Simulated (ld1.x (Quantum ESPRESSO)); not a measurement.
**Logarithmic derivatives: promethium, PAW**

```json
{
 "Element": "Pm",
 "Generator": "ld1.x (Quantum ESPRESSO) 7.5",
 "Type": "PAW",
 "Functional": "PBE",
 "Relativity": "fully relativistic",
 "Frozen core": "[Kr]",
 "Valence charge": "25",
 "Reference configuration": "4d10 4f5 5s2 5p6 5d0 6s2 6p0",
 "Partial waves": "5s (bound): rcut 2.20, rcutus 2.45 bohr; 6s (bound): rcut 2.20, rcutus 2.45 bohr; 5p (bound): rcut 2.35, rcutus 2.85 bohr; 6p (bound, empty): rcut 2.35, rcutus 2.85 bohr; 4d (bound): rcut 0.95, rcutus 1.10 bohr; 5d (bound, empty): rcut 0.95, rcutus 1.10 bohr; 4f (bound): rcut 1.50, rcutus 1.85 bohr; 4f channel at 0.95 Ry: rcut 1.50, rcutus 1.85 bohr",
 "Local potential": "all-electron potential smoothed inside 0.90 bohr (lloc = -1)",
 "Core correction": "Bessel-smoothed model core inside 0.65 bohr",
 "Augmentation charge": "BG, radius 0.80 bohr"
}
```

Open shells are filled in proportion to 2j + 1 (rel_dist='average').

The phase is arctan(r·u′/u) with u = r·R(r), unwrapped; energies in Ry, scanned from -11 to 5 Ry. A pole is an energy at which the radial function vanishes at the test radius. The pseudo phase is shifted by a multiple of π to meet the all-electron one at the reference energy, and phase errors are pseudo minus all-electron; the curves can meet again beyond the range given. Levels narrower than the energy grid can be missing from the lists of poles.

```
channel  radius (bohr)  reference energy (Ry)  poles, all-electron      poles, pseudo  unbroken range about the reference energy with phases within 0.05 rad  phase error 1 Ry above the reference energy (rad)
      s           3.10                  -0.26          -3.02, 2.31        -3.02, 2.48                                                              below 4.0                                             +0.010
   p1/2           3.10                  -0.10          -1.71, 3.28              -1.71                                                            -1.9 to 0.3                                             +0.600
   p3/2           3.10                  -0.09          -1.43, 3.59              -1.42                                                            -1.7 to 0.5                                             +0.372
   d3/2           3.10                  -0.14                 0.58         0.40, 2.19                                                            -0.2 to 0.1                                             -0.186
   d5/2           3.10                  -0.13                 0.62         0.58, 3.35                                                            -1.0 to 1.2                                             -0.025
   f5/2           3.10                  -0.18          -0.13, 3.15  -0.13, 2.35, 4.42                                                              below 1.5                                             -0.000
   f7/2           3.10                  -0.14          -0.10, 3.16  -0.10, 2.38, 4.42                                                              below 1.6                                             -0.000
```

The ghost test of this file was not conclusive.

Phases in the d3/2 channel:

```json
{"E (Ry)": "-11.00", "all-electron": "1.473", "pseudo": "1.473"}
{"E (Ry)": "-10.76", "all-electron": "1.472", "pseudo": "1.472"}
{"E (Ry)": "-10.52", "all-electron": "1.471", "pseudo": "1.471"}
{"E (Ry)": "-10.28", "all-electron": "1.470", "pseudo": "1.470"}
{"E (Ry)": "-10.04", "all-electron": "1.468", "pseudo": "1.468"}
{"E (Ry)": "-9.80", "all-electron": "1.467", "pseudo": "1.467"}
{"E (Ry)": "-9.56", "all-electron": "1.466", "pseudo": "1.466"}
{"E (Ry)": "-9.32", "all-electron": "1.464", "pseudo": "1.464"}
{"E (Ry)": "-9.08", "all-electron": "1.463", "pseudo": "1.463"}
{"E (Ry)": "-8.84", "all-electron": "1.462", "pseudo": "1.462"}
{"E (Ry)": "-8.60", "all-electron": "1.460", "pseudo": "1.460"}
{"E (Ry)": "-8.36", "all-electron": "1.458", "pseudo": "1.458"}
{"E (Ry)": "-8.12", "all-electron": "1.457", "pseudo": "1.457"}
{"E (Ry)": "-7.88", "all-electron": "1.455", "pseudo": "1.455"}
{"E (Ry)": "-7.64", "all-electron": "1.453", "pseudo": "1.453"}
{"E (Ry)": "-7.40", "all-electron": "1.451", "pseudo": "1.451"}
{"E (Ry)": "-7.16", "all-electron": "1.449", "pseudo": "1.449"}
{"E (Ry)": "-6.92", "all-electron": "1.447", "pseudo": "1.447"}
{"E (Ry)": "-6.68", "all-electron": "1.445", "pseudo": "1.445"}
{"E (Ry)": "-6.44", "all-electron": "1.442", "pseudo": "1.442"}
{"E (Ry)": "-6.20", "all-electron": "1.440", "pseudo": "1.440"}
{"E (Ry)": "-5.96", "all-electron": "1.437", "pseudo": "1.437"}
{"E (Ry)": "-5.72", "all-electron": "1.434", "pseudo": "1.434"}
{"E (Ry)": "-5.48", "all-electron": "1.431", "pseudo": "1.431"}
{"E (Ry)": "-5.24", "all-electron": "1.428", "pseudo": "1.428"}
{"E (Ry)": "-5.00", "all-electron": "1.424", "pseudo": "1.424"}
{"E (Ry)": "-4.76", "all-electron": "1.420", "pseudo": "1.420"}
{"E (Ry)": "-4.52", "all-electron": "1.416", "pseudo": "1.416"}
{"E (Ry)": "-4.28", "all-electron": "1.411", "pseudo": "1.411"}
{"E (Ry)": "-4.04", "all-electron": "1.407", "pseudo": "1.407"}
{"E (Ry)": "-3.80", "all-electron": "1.401", "pseudo": "1.401"}
{"E (Ry)": "-3.56", "all-electron": "1.395", "pseudo": "1.395"}
{"E (Ry)": "-3.32", "all-electron": "1.388", "pseudo": "1.388"}
{"E (Ry)": "-3.08", "all-electron": "1.380", "pseudo": "1.381"}
{"E (Ry)": "-2.84", "all-electron": "1.371", "pseudo": "1.372"}
{"E (Ry)": "-2.60", "all-electron": "1.361", "pseudo": "1.362"}
{"E (Ry)": "-2.36", "all-electron": "1.349", "pseudo": "1.350"}
{"E (Ry)": "-2.12", "all-electron": "1.335", "pseudo": "1.335"}
{"E (Ry)": "-1.88", "all-electron": "1.317", "pseudo": "1.318"}
{"E (Ry)": "-1.64", "all-electron": "1.294", "pseudo": "1.296"}
{"E (Ry)": "-1.40", "all-electron": "1.263", "pseudo": "1.266"}
{"E (Ry)": "-1.16", "all-electron": "1.219", "pseudo": "1.224"}
{"E (Ry)": "-0.92", "all-electron": "1.150", "pseudo": "1.160"}
{"E (Ry)": "-0.68", "all-electron": "1.020", "pseudo": "1.043"}
{"E (Ry)": "-0.44", "all-electron": "0.701", "pseudo": "0.768"}
{"E (Ry)": "-0.20", "all-electron": "-0.277", "pseudo": "-0.331"}
{"E (Ry)": "0.04", "all-electron": "-1.145", "pseudo": "-1.183"}
{"E (Ry)": "0.28", "all-electron": "-1.425", "pseudo": "-1.488"}
{"E (Ry)": "0.52", "all-electron": "-1.550", "pseudo": "-1.640"}
{"E (Ry)": "0.76", "all-electron": "-1.627", "pseudo": "-1.771"}
{"E (Ry)": "1.00", "all-electron": "-1.686", "pseudo": "-1.976"}
{"E (Ry)": "1.24", "all-electron": "-1.740", "pseudo": "-2.711"}
{"E (Ry)": "1.48", "all-electron": "-1.798", "pseudo": "-4.168"}
{"E (Ry)": "1.72", "all-electron": "-1.870", "pseudo": "-4.516"}
{"E (Ry)": "1.96", "all-electron": "-1.970", "pseudo": "-4.642"}
{"E (Ry)": "2.20", "all-electron": "-2.136", "pseudo": "-4.714"}
{"E (Ry)": "2.44", "all-electron": "-2.459", "pseudo": "-4.767"}
{"E (Ry)": "2.68", "all-electron": "-3.105", "pseudo": "-4.814"}
{"E (Ry)": "2.92", "all-electron": "-3.806", "pseudo": "-4.862"}
{"E (Ry)": "3.16", "all-electron": "-4.175", "pseudo": "-4.917"}
{"E (Ry)": "3.40", "all-electron": "-4.357", "pseudo": "-4.989"}
{"E (Ry)": "3.64", "all-electron": "-4.460", "pseudo": "-5.098"}
{"E (Ry)": "3.88", "all-electron": "-4.526", "pseudo": "-5.292"}
{"E (Ry)": "4.12", "all-electron": "-4.573", "pseudo": "-5.706"}
{"E (Ry)": "4.36", "all-electron": "-4.608", "pseudo": "-6.493"}
{"E (Ry)": "4.60", "all-electron": "-4.636", "pseudo": "-7.115"}
{"E (Ry)": "4.84", "all-electron": "-4.659", "pseudo": "-7.396"}
```

The run behind this needed 4.3 s of wall time on one thread (processor not recorded).
